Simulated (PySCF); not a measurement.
Species: [Cu(CNMe)2]+, C4H6CuN2 (charge +1 and singlet state).
Geometry (PBE0-D3(BJ)/def2-SVP, Å), atoms numbered from 1 in this order:
```
atom  x, y, z in Å
Cu1    0.0268   -0.0105    0.0009
C2     0.0273   -0.0128    1.8901
N3     0.0194   -0.0132    3.0475
C4     0.0044   -0.0121    4.4583
H5    -1.0364   -0.0314    4.8101
H6     0.5018    0.8961    4.8264
H7     0.5363   -0.8997    4.8284
C8     0.0143   -0.0049   -1.8866
N9     0.0013   -0.0006   -3.0439
C10   -0.0134    0.0077   -4.4548
H11   -0.6354   -0.8229   -4.8166
H12    1.0131   -0.1094   -4.8295
H13   -0.4290    0.9617   -4.8081
```

Computed with PBE0-D3(BJ)/def2-SVP geometry optimisation, gas phase (PySCF 2.14.0).

Problem. Which atoms are bound to Cu1, and at what distances?

Solution. 2 atoms: C8 1.888 Å, C2 1.889 Å. The nearest atom not counted as bound is N9, at 3.04 Å (others tie with it).

Problem. What is the shape at Cu1?

Solution. Linear: angle 179.6°.

Problem. What are the other bond lengths?

Solution. C2–N3, C8–N9 1.157 Å; N3–C4, N9–C10 1.411 Å; C4–H5 and 5 like bonds 1.099 Å.

Problem. Give some angles away from the centre.

Solution. Cu1–C2–N3 179.6°, C2–N3–C4 179.8°.

Point group: near D3d, missed by 0.19 Å at most; the miss may be what the optimiser left on a soft mode (D3 holds within 0.08 Å). Charge +1, singlet. No PBE0-D3(BJ)/def2-SVP frequencies stand behind this structure, so it isn't proved a minimum.

Run time: the PBE0-D3(BJ)/def2-SVP geometry optimisation behind this (13 atoms in its input) took 68 s (wall time) on one thread of Arm Neoverse V1, with a peak memory of 0.57 GiB. The host was shared, so the time is rough.
